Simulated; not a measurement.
An input meant for Li5H8⁺ (charge 1, singlet).

```yaml
crystal:
  periodic: [false, false, false]
  atoms:
    - {symbol: Li, position_ang: [1.557712, 1.849068, -0.344698]}
    - {symbol: Li, position_ang: [0.526738, -0.607029, 1.329952]}
    - {symbol: Li, position_ang: [0.714437, -0.547248, -1.246660]}
    - {symbol: Li, position_ang: [-1.439652, -1.750084, 0.384903]}
    - {symbol: Li, position_ang: [-1.326868, 1.152059, -0.033784]}
    - {symbol: H, position_ang: [1.843705, 0.164078, 0.226085]}
    - {symbol: H, position_ang: [-3.208287, -3.028642, 0.785940]}
    - {symbol: H, position_ang: [-1.219190, -0.120143, 1.135182]}
    - {symbol: H, position_ang: [2.386775, 3.664082, -0.796883]}
    - {symbol: H, position_ang: [0.089050, -1.876834, -0.355597]}
    - {symbol: H, position_ang: [-2.765750, -3.522252, 0.253277]}
    - {symbol: H, position_ang: [-0.109762, 1.289013, -1.212521]}
    - {symbol: H, position_ang: [2.842132, 3.301580, 0.071149]}
basis:
  gaussian: {orbitals: "6-31G*"}
total_charge: 1
hamiltonian: {xc: {name: revPBE0}}
scf: {omitted_lower_state_checks: [starts]}
relax: {f_tol: 0.001, max_steps: 3}
output: {forces: true}
```

```sh
$ dft run in.yaml --threads 4 --pin off --events-out ev --progress --plain --max-ram 3916MiB
```

It prints (some lines left out):

```
Functional definition: revPBE0
1065 factors; integrals over basis functions are off by at most 5.4e-4 eV
mean field evaluation 1: about -1145.2605 eV, gradient 2.0e1 eV
mean field evaluation 2: about -1147.0365 eV, gradient 6.1e0 eV
mean field evaluation 4: about -1147.2539 eV, gradient 7.8e-2 eV
mean field evaluation 8: about -1147.2529 eV, gradient 5.7e-4 eV
mean field -1147.25292838 eV, -42.1607674819 hartree, gradient 1.1e-5 eV, S^2 0.000000; 0 other end points of the search recorded, 0 dependent functions left out
reference -1147.25305143 eV, -42.1607720042 hartree; 11, 11 occupied and 80, 80 virtual orbitals, 1065 factors
relax step   1: F+E_penalty+E_count = -1147.25292838 eV  Δ(F+E_penalty+E_count) = +0.000e0 eV  max|allowed force component| = 3.768e0 eV/Å  Δτ_max = 0.0000 Å  (19 SCF iters, accepted)
1065 factors; integrals over basis functions are off by at most 6.8e-4 eV
mean field evaluation 16: about -1148.2435 eV, gradient 1.1e-3 eV
mean field -1148.24353753 eV, -42.1971716968 hartree, gradient 1.2e-5 eV, S^2 0.000000; 0 other end points of the search recorded, 0 dependent functions left out
reference -1148.24366103 eV, -42.1971762353 hartree; 11, 11 occupied and 80, 80 virtual orbitals, 1065 factors
relax step   2: F+E_penalty+E_count = -1148.24353753 eV  Δ(F+E_penalty+E_count) = -9.906e-1 eV  max|allowed force component| = 3.541e0 eV/Å  Δτ_max = 0.1950 Å  (21 SCF iters, accepted)
1065 factors; integrals over basis functions are off by at most 5.9e-4 eV
mean field -1148.50060225 eV, -42.2066186509 hartree, gradient 8.9e-5 eV, S^2 0.000000; 0 other end points of the search recorded, 0 dependent functions left out
reference -1148.50072566 eV, -42.2066231863 hartree; 11, 11 occupied and 80, 80 virtual orbitals, 1065 factors
relax step   3: F+E_penalty+E_count = -1148.50060225 eV  Δ(F+E_penalty+E_count) = -2.571e-1 eV  max|allowed force component| = 3.786e-1 eV/Å  Δτ_max = 0.2000 Å  (19 SCF iters, accepted)
Error: geometry relaxation did not converge after 3 steps: max|allowed force component| = 3.79e-1 eV/Å (threshold 1.0e-3). Raise `relax.max_steps` over both its present limit and 3, loosen `relax.f_tol`, or start from a geometry closer to equilibrium. Where this run's directory can be resumed (`checkpoint.write`), a resume goes on for up to `relax.max_steps` more
```

(1) Something in this input is off. What?

Results:

(1) The relaxation is allowed too few steps for its threshold. The SCF steps converged, but the relaxation ran out of steps.

Timing: the run behind this (13 atoms in its input) lasted 4.1 s of wall time on 4 threads of Arm Neoverse V1. The host was shared, so the time is rough. The program was a development build.
